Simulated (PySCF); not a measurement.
C₄H₁₀N, SMILES C(C)([CH2])(C)N, multiplicity 2.

The structure is a stationary point at B3LYP-D3(BJ)/def2-SVP. The isomer is the one that the SMILES or the coordinates give; other isomers of the formula were not compared. Other conformers were not sampled.

These are TDA-PBE/def2-SVPD (PySCF 2.14.0) values and carry that method's errors.

Vertical excitations. Gas-phase values at a fixed geometry.

| state | energy (eV) | λ (nm) | f | main pairs |
|---|---|---|---|---|
| root 1 | 3.62 | 342 | 0.048 | β HOMO→LUMO 96 % |
| root 2 | 4.38 | 283 | 0.020 | α HOMO→LUMO 99 % |
| root 3 | 5.40 | 230 | 0.000 | α HOMO→LUMO+1 10 %, β HOMO−1→LUMO 89 % |
| root 4 | 5.49 | 226 | 0.001 | α HOMO→LUMO+1 90 %, β HOMO−1→LUMO 10 % |
| root 5 | 5.61 | 221 | 0.006 | α HOMO→LUMO+2 87 %, β HOMO−2→LUMO 6 % |
| root 6 | 5.66 | 219 | 0.001 | α HOMO→LUMO+3 88 %, β HOMO→LUMO+1 6 % |
| root 7 | 5.82 | 213 | 0.013 | α HOMO→LUMO+3 5 %, β HOMO→LUMO+1 89 % |
| root 8 | 5.93 | 209 | 0.035 | α HOMO→LUMO+2 6 %, β HOMO−2→LUMO 86 % |
| root 9 | 6.12 | 202 | 0.000 | α HOMO→LUMO+4 34 %, β HOMO−4→LUMO 65 % |
| root 10 | 6.18 | 200 | 0.006 | α HOMO→LUMO+4 66 %, β HOMO−4→LUMO 34 % |
Unrestricted roots are not spin-pure.
